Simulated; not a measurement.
Initial-state core-level shifts of neutral uranium when its valence configuration changes from [Rn] 5f3 6d1 7s2. Calculated with a radial shooting solver on a logarithmic mesh with Libxc functionals: Dirac Kohn-Sham, PBE, spin-unpolarised, spherical densities, point nucleus; open shells fill j = l - 1/2 first. Shifts are changes of the shell-averaged eigenvalues in eV (positive: less bound).

valence                   2p       3p       4d       5d
5f4 6d1 7s1           +4.147   +4.401   +4.369   +4.112
5f4 7s2               +3.616   +3.899   +3.864   +3.559
5f3 6d0.5 7s2 7p0.5   -1.074   -1.061   -1.061   -1.076
5f1 6d1 7s2 7p2      -14.434  -15.233  -15.026  -13.828
5f2 6d2 7s2           -4.374   -4.750   -4.680   -4.197
5f3 6d0.5 7s1 7p1.5   -2.061   -2.045   -2.047   -2.061
5f2.5 6d0.5 7s2 7p1   -4.423   -4.579   -4.545   -4.339
5f3 7s2 7p1           -2.191   -2.163   -2.163   -2.188
5f2.5 6d1.5 7s2       -2.118   -2.295   -2.265   -2.046

Timing: 10 timed runs behind this needed 0.21 to 0.35 s of wall time each (median 0.23 s), on one thread of Intel Xeon Platinum 8375C. The hosts were shared, so the times are rough.
